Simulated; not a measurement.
Results of a calculation; reference values are marked as such.
Question: All-electron atom: Pa3+ in [Rn] 7s2 (not the ground configuration). Level of theory: scalar-relativistic Kohn-Sham, PBE, spin-polarised, spherical densities, finite nucleus; Fermi nuclear charge, rms radius 5.6995 fm (a radial shooting solver on a logarithmic mesh with Libxc functionals). Some entries of the table are withheld. Estimate them.

orbital,occ.,eigenvalue (eV),<r> (bohr),r(max) (bohr)
1s,2,-112924.9,0.01388,0.008291
2s,2,-21058.68,0.05827,0.04913
2p,6,(1),0.05413,0.04184
3s,2,-5325.048,(2),0.1390
3p,6,-4355.595,0.1543,0.1414
3d,10,-3497.226,(3),0.1156
4s,2,(4),0.3260,0.3097
4p,6,-1057.451,0.3506,0.3304
4d,10,-732.5297,0.3642,0.3336
4f,14,-386.4364,0.3621,0.2907
5s,2,-331.2635,0.6814,0.6462
5p,6,-233.6834,0.7657,0.7172
5d,10,(5),0.8983,0.8124
6s,2,-77.8558,1.461,1.361
6p,6,-52.4708,1.741,1.595
7s,2,-25.0106,3.133,(6)

Answer: 
(1) 2p eigenvalue (eV): -17578.59
(2) 3s <r> (bohr): 0.1503
(3) 3d <r> (bohr): 0.1403
(4) 4s eigenvalue (eV): -1374.514
(5) 5d eigenvalue (eV): -129.1955
(6) 7s r(max) (bohr): 2.952

The run behind this took 0.34 s (wall time) on one thread (processor not recorded).
